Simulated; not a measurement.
At IV, 82 electrons, occupied as [Xe] 4f13.5 5d9.5 6s2 6p3 (fractional occupations, a model configuration). All-electron calculation, Dirac Kohn-Sham, BLYP, spin-unpolarised, spherical densities, point nucleus; open shells are shared between the two j in proportion to 2j + 1. Program: a radial shooting solver on a logarithmic mesh with Libxc functionals.

Spin-orbit splittings of the eigenvalues, e(l+1/2) - e(l-1/2), with zeta = 2 splitting/(2l+1) and mean radii in bohr:

| shell | occ. | splitting (eV) | zeta (eV) | <r> j=l-1/2 | <r> j=l+1/2 |
|---|---|---|---|---|---|
| 2p | 6 | 2601 | 1734 | 0.05195 | 0.06126 |
| 3p | 6 | 586.4 | 391.0 | 0.1559 | 0.1728 |
| 3d | 10 | 123.3 | 49.30 | 0.1498 | 0.1548 |
| 4p | 6 | 147.1 | 98.06 | 0.3627 | 0.3976 |
| 4d | 10 | 27.48 | 10.99 | 0.3989 | 0.4098 |
| 4f | 13.5 | ? | ? | 0.4118 | 0.4176 |
| 5p | 6 | 30.78 | 20.52 | 0.8259 | 0.9086 |
| 5d | 9.5 | 4.215 | 1.686 | 1.069 | 1.102 |
| 6p | 3 | 4.597 | 3.064 | 2.043 | 2.254 |

Estimate the 4f splitting.

Answer. 6.586 eV (zeta = 1.882 eV).

Timing: the calculation behind this took 0.21 s on one thread (processor not recorded).
